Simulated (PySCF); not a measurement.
## ethyl acrylate (C=CC(=O)OCC, C5H8O2)

Geometry:
```csv
atom,x (Å),y (Å),z (Å)
C1,3.245,0.263,-0.023
C2,1.977,0.611,-0.187
C3,0.877,-0.319,0.152
O4,1.010,-1.435,0.588
O5,-0.311,0.247,-0.093
C6,-1.465,-0.544,0.191
C7,-2.697,0.272,-0.152
H8,4.060,0.924,-0.263
H9,3.491,-0.713,0.362
H10,1.671,1.573,-0.569
H11,-1.416,-1.466,-0.399
H12,-1.451,-0.822,1.251
H13,-3.591,-0.309,0.059
H14,-2.717,1.184,0.438
H15,-2.686,0.541,-1.205
```

The calculation used TDDFT CAM-B3LYP/def2-SVPD excited states, vertical, gas phase (PySCF 2.14.0). Geometry: GFN2-xTB.

(1) Give the one- and two-photon strengths of the lowest singlets.

## Answers

(1) δ for parallel linear polarisation; σ at the peak of a Lorentzian of half width 0.1 eV, single beam; Ω is circular over linear.
```
state  E (eV)      f  photon λ (nm)  δ (au)  σ (GM)     Ω                                main
   S1    5.10  0.000            486    <0.1    0.00     –                      HOMO→LUMO 0.93
   S2    6.53  0.344            380    40.3    0.63  0.83                    HOMO−1→LUMO 0.95
   S3    7.04  0.165            352     134    2.44  0.80                    HOMO−2→LUMO 0.94
   S4    7.57  0.001            328    0.28    0.01  1.50  HOMO−5→LUMO 0.53, HOMO−3→LUMO 0.41
   S5    8.04  0.049            308    9.04    0.21  1.20  HOMO→LUMO+1 0.70, HOMO→LUMO+2 0.11
```

Among these, the strongest one-photon state is S2, the strongest two-photon state S3, with a dipole change of 6.6 D (relaxed, norm of the difference vector).

Run time: the PySCF run behind this (15 atoms in its input) needed 33 s (wall time) on one thread of Intel Xeon 6975P-C. The host was shared with other jobs, which can slow a run.
